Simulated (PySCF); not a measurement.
**At³⁺ (astatine, charge +3) across methods**

[Xe] 4f14 5d10 6s2 6p2, high-spin 3P determinant. Calculation: PySCF 2.14, in def2-TZVPPD with the def2 core potential (60 electrons); scalar relativity through the core potential.

```
   method  E (hartree)  mean ε 6s α (eV)  mean ε 6s β (eV)  mean ε 6p α (eV)  Σ⟨r²⟩ (bohr²)   ⟨S²⟩
      UHF   -259.38117           -54.385           -49.327           -37.593          40.53  2.006
CAM-B3LYP    -260.3773           -51.308           -49.053           -35.729          40.29  2.001
      LDA    -260.0530           -48.150           -46.855           -33.205          40.26  2.001
     PBE0    -260.4052           -49.758           -47.397           -34.406          40.21  2.002
      PBE    -260.4208           -47.829           -46.292           -33.066          40.21  2.001
  r2SCAN0    -260.4581           -50.247           -47.459           -34.736          40.18  2.003
   r2SCAN    -260.5125           -48.477           -46.305           -33.514          40.16  2.003
  wB97X-V    -260.3795           -52.369           -50.017           -36.632          40.20  2.002
```

Question: Estimate the same row for B3LYP.

Answer: E (hartree) = -260.4783; mean ε 6s α (eV) = -49.303; mean ε 6s β (eV) = -47.385; mean ε 6p α (eV) = -34.068; Σ⟨r²⟩ (bohr²) = 40.27; ⟨S²⟩ = 2.001.

Energies and moments cover only the electrons outside the core potential. Spin-orbit coupling is strong in this species (close to jj coupling), so the high-spin LS determinant is a model state, not a physical level.
